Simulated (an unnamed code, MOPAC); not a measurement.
cubic cage (HSiO1.5)7(but-3-enylSiO1.5), neutral singlet in the gas phase. 

Z-matrix (Å, degrees):
```
Si
O 1 1.6651
Si 2 1.6586 1 147.45
O 3 1.6609 2 109.99 1 60.18
Si 4 1.6602 3 147.99 2 -61.33
O 5 1.6602 4 109.95 3 60.99
O 5 1.6607 6 109.83 4 120.98
Si 7 1.6604 5 147.62 6 -60.58
O 8 1.6604 7 109.87 5 60.18
O 8 1.6605 7 109.83 5 -60.77
Si 9 1.6608 8 147.74 7 -60.34
O 11 1.6603 9 109.85 8 -60.55
O 11 1.6603 12 109.91 9 -120.99
Si 10 1.6608 8 147.53 7 60.68
O 14 1.6602 10 109.85 8 -60.52
O 14 1.6603 15 109.93 3 -60.58
Si 12 1.6611 11 147.51 13 -60.69
O 17 1.6574 12 110.01 11 60.42
Si 13 1.6612 11 147.34 12 60.36
O 19 1.6570 13 110.00 11 -59.89
H 8 1.4800 7 109.09 5 179.72
H 5 1.4801 6 109.06 19 -179.03
H 11 1.4801 12 109.07 17 179.78
H 14 1.4801 15 109.09 3 179.86
H 3 1.4805 2 109.10 1 179.70
H 19 1.4806 20 109.22 1 179.71
H 17 1.4807 18 109.19 1 -179.80
C 1 1.8564 2 110.66 3 -179.53
H 28 1.1112 1 108.28 2 55.63
H 28 1.1120 29 106.14 1 115.65
C 28 1.5447 29 110.36 30 120.05
H 31 1.1105 28 109.72 29 64.00
H 31 1.1135 32 106.35 28 -117.16
C 31 1.5029 32 109.82 33 -118.34
C 34 1.3438 31 125.37 32 -3.87
H 35 1.1016 34 121.68 31 -179.40
H 35 1.1034 36 117.03 34 179.80
H 34 1.1068 35 118.96 36 -0.51
```
Charge 0, spin multiplicity 1.

All levels are single points at this geometry (PBE-D3(BJ)/def2-SVP); Pople sets use spherical d functions. Orbital energies aren't observables, and empty levels follow the basis.

```json
[
 {"level": "PBE-D3(BJ)/def2-SVP in the unnamed code", "HOMO (eV)": "-6.26", "LUMO (eV)": "-0.73", "gap (eV)": "5.52", "dipole (D)": "0.80", "vertical IE, Delta-SCF (eV)": "–"},
 {"level": "PBE0-D3(BJ)/def2-SVP in the unnamed code", "HOMO (eV)": "-7.41", "LUMO (eV)": "0.30", "gap (eV)": "7.72", "dipole (D)": "0.79", "vertical IE, Delta-SCF (eV)": "–"},
 {"level": "AM1 in MOPAC", "HOMO (eV)": "-9.82", "LUMO (eV)": "0.88", "gap (eV)": "10.70", "dipole (D)": "0.38", "vertical IE, Delta-SCF (eV)": "–"},
 {"level": "PM3 in MOPAC", "HOMO (eV)": "-7.70", "LUMO (eV)": "1.70", "gap (eV)": "9.40", "dipole (D)": "0.61", "vertical IE, Delta-SCF (eV)": "–"},
 {"level": "PM6 in MOPAC", "HOMO (eV)": "-9.87", "LUMO (eV)": "-0.04", "gap (eV)": "9.83", "dipole (D)": "0.70", "vertical IE, Delta-SCF (eV)": "–"},
 {"level": "PM7 in MOPAC", "HOMO (eV)": "-9.95", "LUMO (eV)": "0.08", "gap (eV)": "10.03", "dipole (D)": "0.61", "vertical IE, Delta-SCF (eV)": "–"}
]
```

The unnamed code is a quantum-chemistry and plane-wave program.
